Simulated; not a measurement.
# Molecular dynamics of CH8AlClSi2

The input (input.yaml):

```yaml
crystal:
  periodic: [false, false, false]
  atoms:
    - { symbol: Si, position_ang: [-2.174305, 0.813707, 0.114554] }
    - { symbol: Al, position_ang: [-0.051569, 1.156993, 0.883853] }
    - { symbol: C, position_ang: [1.365702, -0.00856, 0.323075] }
    - { symbol: Si, position_ang: [1.244277, -1.650302, -0.572574] }
    - { symbol: Cl, position_ang: [1.457887, 1.428725, -0.975373] }
    - { symbol: H, position_ang: [-2.795565, 2.0205, -0.382143] }
    - { symbol: H, position_ang: [-2.260342, -0.152694, -0.956378] }
    - { symbol: H, position_ang: [-3.046617, 0.323587, 1.158665] }
    - { symbol: H, position_ang: [0.335079, 2.183046, 1.902654] }
    - { symbol: H, position_ang: [2.324524, 0.094862, 0.855892] }
    - { symbol: H, position_ang: [2.407022, -1.890479, -1.393724] }
    - { symbol: H, position_ang: [0.055317, -1.681114, -1.387629] }
    - { symbol: H, position_ang: [1.15889, -2.672873, 0.443927] }
basis:
  gaussian: { orbitals: STO-3G }
hamiltonian:
  xc: pbe0
  dispersion: d4
md:
  timestep: 2.0
  n_steps: 40
  ensemble: nvt_langevin
  temperature: 1000.0
  initial_velocities: maxwell_boltzmann
  seed: 867933
  friction: 0.01
```

Launched with:

```bash
$ dft run input.yaml --threads 1 --pin off --max-ram 2048MiB --backend cpu --events-out ev --progress --plain --runs-dir out
```

It starts from a relaxed structure.

Output, in part (step lines, the closing report, with atoms numbered from 0):

```
md step     0: t =     0.00 fs  T =   923.1 K  F+E_penalty+E_count = -35617.73051389 eV  E_kin = 1.551120 eV  (19 SCF iters)
[... lines left out ...]
Total energy: -35616.45850232 eV, -1308.8807082576 hartree
Atom 0 at    -2.231078     0.263186     0.536775 Å, force    -1.196967     1.638337     2.620065 eV/Å
Atom 1 at    -0.187770     1.085619     1.244961 Å, force     0.085441    -0.895560    -0.330112 eV/Å
Atom 2 at     1.417817     0.219167     0.504545 Å, force    -2.764177    -0.377262    -0.267048 eV/Å
Atom 3 at     1.135176    -1.484197    -0.294462 Å, force     0.389146     1.558059     4.169335 eV/Å
Atom 4 at     1.662151     1.384728    -0.896204 Å, force     0.155133     1.011644    -0.672128 eV/Å
Atom 5 at    -2.431854     0.629733    -0.780261 Å, force    -0.317805     0.836703    -1.786375 eV/Å
Atom 6 at    -2.361257    -1.166620     0.381641 Å, force    -0.256954    -0.079593     0.748909 eV/Å
Atom 7 at    -3.384942     1.019344     1.353089 Å, force     1.903115    -1.899000    -1.478543 eV/Å
Atom 8 at    -0.030345     2.141693     2.306908 Å, force     0.087273    -0.015160    -0.217797 eV/Å
Atom 9 at     2.189739     0.434227     1.199538 Å, force     1.828868    -0.411094     0.637852 eV/Å
Atom 10 at     1.888272    -1.631057    -1.402655 Å, force     2.097470    -0.812584    -2.158268 eV/Å
Atom 11 at    -0.160908    -1.443436    -0.720348 Å, force    -2.259039    -0.130528    -0.734556 eV/Å
Atom 12 at     1.226335    -2.386755     0.835922 Å, force     0.248496    -0.423962    -0.531333 eV/Å
Dipole moment:     0.017138    -0.289749     0.414113 e Å
```

The steps, from the saved trajectory:

| time (fs) | T (K) | potential energy less start (eV) |
| --- | --- | --- |
| 0.0 | 923 | 0.000 |
| 2.0 | 592 | 0.565 |
| 4.0 | 515 | 0.697 |
| 6.0 | 581 | 0.556 |
| 8.0 | 409 | 1.028 |
| 10.0 | 448 | 1.080 |
| 12.0 | 723 | 0.472 |
| 14.0 | 621 | 0.881 |
| 16.0 | 580 | 0.765 |
| 18.0 | 701 | 0.502 |
| 20.0 | 459 | 1.027 |
| 22.0 | 410 | 1.068 |
| 24.0 | 613 | 0.624 |
| 26.0 | 373 | 1.053 |
| 28.0 | 531 | 0.699 |
| 30.0 | 655 | 0.421 |
| 32.0 | 553 | 0.809 |
| 34.0 | 616 | 0.812 |
| 36.0 | 760 | 0.642 |
| 38.0 | 439 | 1.306 |
| 40.0 | 535 | 0.969 |
| 42.0 | 582 | 0.901 |
| 44.0 | 529 | 1.045 |
| 46.0 | 661 | 0.830 |
| 48.0 | 688 | 0.825 |
| 50.0 | 531 | 1.269 |
| 52.0 | 639 | 1.011 |
| 54.0 | 668 | 0.949 |
| 56.0 | 529 | 1.262 |
| 58.0 | 730 | 0.919 |
| 60.0 | 764 | 0.853 |
| 62.0 | 624 | 1.198 |
| 64.0 | 754 | 0.830 |
| 66.0 | 706 | 1.016 |
| 68.0 | 615 | 1.273 |
| 70.0 | 707 | 1.009 |
| 72.0 | 810 | 0.910 |
| 74.0 | 780 | 1.143 |
| 76.0 | 1007 | 0.727 |
| 78.0 | 1000 | 0.923 |
| 80.0 | 807 | 1.272 |

The run went to its last step. The mean temperature of the second half is 30 % below the set value. A step of 2 fs is long for free X–H stretches (periods near 10 fs) and can bias their spread and the temperature. A run of 0.08 ps of so small a system gives no equilibrium averages. The orbitals stay closed-shell, which can raise the energy where a bond breaks towards radicals; this wasn't checked here. Limits of this set-up: minimal basis.

Parted: Al2–Cl5 2.41 → 2.85 Å. Pairs count as bonded within 1.25 times the sum of covalent radii (0.12 Å more for H–H).

Last frame:

```xyz
13
Properties=species:S:1:pos:R:3
Si -2.231 0.263 0.537
Al -0.188 1.086 1.245
C 1.418 0.219 0.504
Si 1.135 -1.484 -0.294
Cl 1.662 1.385 -0.896
H -2.432 0.630 -0.780
H -2.361 -1.167 0.382
H -3.385 1.019 1.353
H -0.030 2.142 2.307
H 2.190 0.434 1.200
H 1.888 -1.631 -1.403
H -0.161 -1.443 -0.720
H 1.226 -2.387 0.836
```

The run took 4 min on 1 thread of Arm Neoverse N1 (shared host), peak memory 0.14 GiB.
